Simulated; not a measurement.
Values are calculated unless marked as measured or tabulated.
Coulomb parameter of the 5f shell of the neptunium ion Np+ in the model configuration [Rn] 5f4 6d1 7s1, as a second difference U = [E(n + 0.25) + E(n - 0.25) - 2 E(n)] / (0.25)^2 with all orbitals relaxed. "Bare": the charge of the atom changes with n. "Screened": the 7s shell takes up the change at fixed total charge, which measures U(5f,5f) + U(7s,7s) - 2 U(5f,7s). Code: a radial shooting solver on a logarithmic mesh with Libxc functionals. Model: scalar-relativistic Kohn-Sham, BLYP, spin-unpolarised, spherical densities, finite nucleus; Fermi nuclear charge, rms radius 5.7436 fm.

| case | configuration | E - E(n) (eV) |
|---|---|---|
| start | [Rn] 5f4 6d1 7s1 | 0.000 |
| bare +0.25 | [Rn] 5f4.25 6d1 7s1 | -2.225 |
| bare -0.25 | [Rn] 5f3.75 6d1 7s1 | 2.920 |
| screened +0.25 | [Rn] 5f4.25 6d1 7s0.75 | -0.108 |
| screened -0.25 | [Rn] 5f3.75 6d1 7s1.25 | 0.317 |

U(bare) = 11.124 eV, U(screened by 7s) = 3.345 eV, against the Slater integral F0(5f,5f) = 17.869 eV with frozen orbitals.

Cost: 5 timed runs behind this took 0.21 to 0.22 s of wall time each (median 0.22 s), on one thread (processor not recorded).
